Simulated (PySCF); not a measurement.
Precursor series Y CH3-Br. Gas-phase values, no solvent. One relaxed conformer stands for each flexible species; it need not be the lowest.

The LUMO from two functionals at the same geometries (PBE-D3(BJ)/def2-SVP), both in PySCF: PBE-D3(BJ)/def2-TZVP and B3LYP-D3(BJ)/def2-TZVP. B3LYP has the VWN-RPA correlation part, as in Gaussian. 

```json
[
 {"species": "0 of 3 CH3 replaced by Br ([Y(CH3)3])", "PBE-D3(BJ)/def2-TZVP (eV)": "-2.38"},
 {"species": "1 of 3 CH3 replaced by Br ([Y(CH3)2(Br)])", "PBE-D3(BJ)/def2-TZVP (eV)": "-2.82"},
 {"species": "2 of 3 CH3 replaced by Br ([Y(CH3)(Br)2])", "PBE-D3(BJ)/def2-TZVP (eV)": "-3.31"},
 {"species": "3 of 3 CH3 replaced by Br ([Y(Br)3])", "PBE-D3(BJ)/def2-TZVP (eV)": "-3.74"}
]
```

Q: What does B3LYP-D3(BJ)/def2-TZVP give for each?

A: 
- 0 of 3 CH3 replaced by Br ([Y(CH3)3]): -2.08
- 1 of 3 CH3 replaced by Br ([Y(CH3)2(Br)]): -2.48
- 2 of 3 CH3 replaced by Br ([Y(CH3)(Br)2]): -2.92
- 3 of 3 CH3 replaced by Br ([Y(Br)3]): -3.33
Over these rows, drawn at random from the members with no instability flagged (it was tested for open shells, ions and some series alone), PBE minus B3LYP-D3(BJ): mean -0.36 eV, from -0.41 eV to -0.29 eV.
